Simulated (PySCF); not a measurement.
Sn(NMe2)2, SMILES C[N](C)[Sn][N](C)C, GFN2-xTB optimised geometry.

```
19

Sn    -0.66    -0.90     0.00
N      1.41    -0.90     0.00
C      2.10    -2.11     0.39
C      2.36     0.13    -0.32
H      2.76    -2.46    -0.41
H      2.70    -1.95     1.29
H      1.37    -2.90     0.60
H      2.92     0.46     0.56
H      3.09    -0.24    -1.06
H      1.85     0.99    -0.76
N     -1.15     1.11     0.00
C     -2.49     1.49    -0.39
C     -0.38     2.28     0.33
H     -2.99     2.06     0.40
H     -2.48     2.12    -1.29
H     -3.09     0.60    -0.61
H     -0.19     2.90    -0.56
H     -0.91     2.90     1.06
H      0.57     1.98     0.76
```

Density from B3LYP/def2-SVP, def2 effective core potentials past Kr (PySCF 2.14.0) at that geometry. The core electrons that the potentials of Sn replace are not part of the density.

Minimum of the electron density along straight lines between bonded atoms, close to the bond critical point (lines longer than 1.1 times the sum of covalent radii, or with two minima, are not listed):

| bond | length / Å | ρ at the minimum / e bohr⁻³ | ∇²ρ there / e bohr⁻⁵ | position (fraction from the first atom) |
|---|---|---|---|---|
| Sn1–N2 | 2.072 | 0.096 | 0.40 | 0.50 |
| N2–C3 | 1.448 | 0.273 | -0.77 | 0.60 |
| N2–C4 | 1.442 | 0.275 | -0.78 | 0.60 |
| C3–H5 | 1.095 | 0.277 | -1.01 | 0.63 |
| C3–H6 | 1.095 | 0.276 | -1.01 | 0.63 |
| C3–H7 | 1.092 | 0.278 | -1.03 | 0.63 |
| C4–H8 | 1.096 | 0.275 | -1.00 | 0.62 |
| C4–H9 | 1.096 | 0.276 | -1.01 | 0.63 |
| C4–H10 | 1.086 | 0.283 | -1.07 | 0.63 |
| Sn1–N11 | 2.072 | 0.096 | 0.40 | 0.50 |
| N11–C12 | 1.448 | 0.273 | -0.77 | 0.60 |
| N11–C13 | 1.442 | 0.275 | -0.78 | 0.60 |
| C12–H14 | 1.095 | 0.276 | -1.01 | 0.63 |
| C12–H15 | 1.095 | 0.276 | -1.01 | 0.63 |
| C12–H16 | 1.092 | 0.278 | -1.03 | 0.63 |
| C13–H17 | 1.096 | 0.275 | -1.00 | 0.62 |
| C13–H18 | 1.096 | 0.276 | -1.01 | 0.63 |
| C13–H19 | 1.086 | 0.283 | -1.07 | 0.63 |
